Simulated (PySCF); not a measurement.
C₄H₃NO, SMILES N#CC1=CCO1. Atoms are numbered in the order given.

```xyz
9

N      0.0319    -2.6631     0.0000
C     -0.0180    -1.5035     0.0000
C     -0.0997    -0.0821     0.0000
C     -1.0578     0.8690     0.0000
C      0.0745     1.8659     0.0000
O      1.0141     0.7363     0.0000
H     -2.1427     0.9010     0.0000
H      0.2063     2.4771     0.9066
H      0.2063     2.4771    -0.9066
```
Charge 0, spin multiplicity 1.

Coordinates come from a B3LYP-D3(BJ)/def2-SVP optimisation. This is a generated structure with no PubChem entry under its InChIKey; it may be hypothetical.

Two levels are set side by side: PBE/pcSseg-1 (PySCF) and HF/pcSseg-1 (PySCF). GIAO shifts against H2O (¹⁷O), NH3 (¹⁵N), TMS (¹H), TMS (¹³C) at the same level; non-relativistic, no solvent, atoms listed together averaged. Differences are taken from unrounded values.

```
quantity                  HF
---------------------  -----
δ(¹⁵N) of N1 (ppm)     339.7
δ(¹³C) of C2 (ppm)     116.8
δ(¹³C) of C3 (ppm)     150.0
δ(¹³C) of C4 (ppm)     136.1
δ(¹³C) of C5 (ppm)      75.1
δ(¹⁷O) of O6 (ppm)     123.3
δ(¹H) of H7 (ppm)       6.98
δ(¹H) of H8, H9 (ppm)   5.29
```

What does PBE give, and how far is it from HF? (The exact figures need the calculation; the answer reports its results.)


```tsv
quantity	PBE	PBE minus HF
δ(¹⁵N) of N1 (ppm)	327.6	-12.0
δ(¹³C) of C2 (ppm)	115.8	-1.0
δ(¹³C) of C3 (ppm)	144.7	-5.2
δ(¹³C) of C4 (ppm)	126.9	-9.2
δ(¹³C) of C5 (ppm)	85.0	10.0
δ(¹⁷O) of O6 (ppm)	197.3	74.1
δ(¹H) of H7 (ppm)	6.62	-0.37
δ(¹H) of H8, H9 (ppm)	5.48	0.19
```

Rough cost on one machine, each run with all the roots and properties that it gave: HF against PBE within a factor of 2.
